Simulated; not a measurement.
Reactions of C3H4O (`CC=C=O`).

Calculated with an electronic-structure code (gas phase, PBE0-D4/def2-TZVP geometries, no zero-point term in ΔE). CCSD(T)/CBS adds triple-zeta CCSD(T) − MP2 to the extrapolated MP2 energy (def2 sets, frozen cores). This one scheme is used for every species, atoms too. Functionals use def2-TZVPP. Open shells (•) are unrestricted, without spin–orbit coupling. Spin–orbit coupling would lower the free atoms: a little for C, O. Elements past krypton have def2 core potentials. For Se, Te outer-core shells are correlated without core-valence functions, so the limit isn't a true one: a few kJ/mol of doubt a bond, and 10 to 20 or more in all where bonds break to atoms. Scalar relativity is left out up to krypton. Each species was taken in one conformer, which may not be the lowest.

```json
{"reaction": "`CC=C=O` + `N=C=[Se]` → `CN=C=[Se]` + `C=C=O`", "MP2/CBS(def2) (kJ/mol)": "7", "r2SCAN-D4 (kJ/mol)": "8", "B2PLYP (kJ/mol)": "4", "CCSD(T)/CBS(def2) (kJ/mol)": "8"}
{"reaction": "`CC=C=O` → `C=C1CO1`", "MP2/CBS(def2) (kJ/mol)": "129", "r2SCAN-D4 (kJ/mol)": "127", "B2PLYP (kJ/mol)": "136", "CCSD(T)/CBS(def2) (kJ/mol)": "125"}
{"reaction": "`CC=C=O` + H₂Te → `O=C=C[TeH]` + CH₄", "MP2/CBS(def2) (kJ/mol)": "-42", "r2SCAN-D4 (kJ/mol)": "-32", "B2PLYP (kJ/mol)": "-31", "CCSD(T)/CBS(def2) (kJ/mol)": "-33"}
{"reaction": "`CC=C=O` → `C=C=O` + `[CH2]` (triplet)", "MP2/CBS(def2) (kJ/mol)": "444", "r2SCAN-D4 (kJ/mol)": "407", "B2PLYP (kJ/mol)": "422", "CCSD(T)/CBS(def2) (kJ/mol)": "431"}
{"reaction": "`CC=C=O` + `C=CC(C)C` → `C=CC(C)(C)C` + `C=C=O`", "MP2/CBS(def2) (kJ/mol)": "-17", "r2SCAN-D4 (kJ/mol)": "-11", "B2PLYP (kJ/mol)": "-7", "CCSD(T)/CBS(def2) (kJ/mol)": "-13"}
{"reaction": "`CC=C=O` → `CC1=CO1`", "MP2/CBS(def2) (kJ/mol)": "300", "r2SCAN-D4 (kJ/mol)": "277", "B2PLYP (kJ/mol)": "284", "CCSD(T)/CBS(def2) (kJ/mol)": "277"}
{"reaction": "`CC=C=O` + `C#N` → `N#CC=C=O` + CH₄", "MP2/CBS(def2) (kJ/mol)": "-40", "r2SCAN-D4 (kJ/mol)": "-50", "B2PLYP (kJ/mol)": "-43", "CCSD(T)/CBS(def2) (kJ/mol)": "-34"}
{"reaction": "`CC=C=O` → 3 C• + 4 H• + O•", "MP2/CBS(def2) (kJ/mol)": "3538", "r2SCAN-D4 (kJ/mol)": "3486", "B2PLYP (kJ/mol)": "3442", "CCSD(T)/CBS(def2) (kJ/mol)": "3449"}
{"reaction": "`CC=C=O` → `OC1C=C1`", "MP2/CBS(def2) (kJ/mol)": "166", "r2SCAN-D4 (kJ/mol)": "187", "B2PLYP (kJ/mol)": "189", "CCSD(T)/CBS(def2) (kJ/mol)": "168"}
```

Largest T1 diagnostic: 0.029, for `CC1=CO1`, so its coupled-cluster energy is less sure.

Wall times of runs on species here (3 to 18 atoms): PBE0-D4/def2-TZVPP single point (15 runs), 0.25 to 4.1 s each on 2 to 4 threads, plus one NVIDIA H100 GPU for one of the runs; r2SCAN-D4/def2-TZVPP single point (15 runs), 0.6 to 7 s each on 2 to 4 threads, plus one NVIDIA H100 GPU for one of the runs; CCSD(T)/def2-TZVPP single point (15 runs), 0.55 s to 17 min each on 2 to 4 threads, plus one NVIDIA H100 GPU for one of the runs; PBE0-D4/def2-TZVP vibrational analysis (13 runs), 1.5 s to 1.9 min each on 2 to 4 threads. They ran on various AMD EPYC, Arm Neoverse and Intel Xeon processors (where recorded). Some hosts and some GPUs were shared with other jobs. The program was a development build.
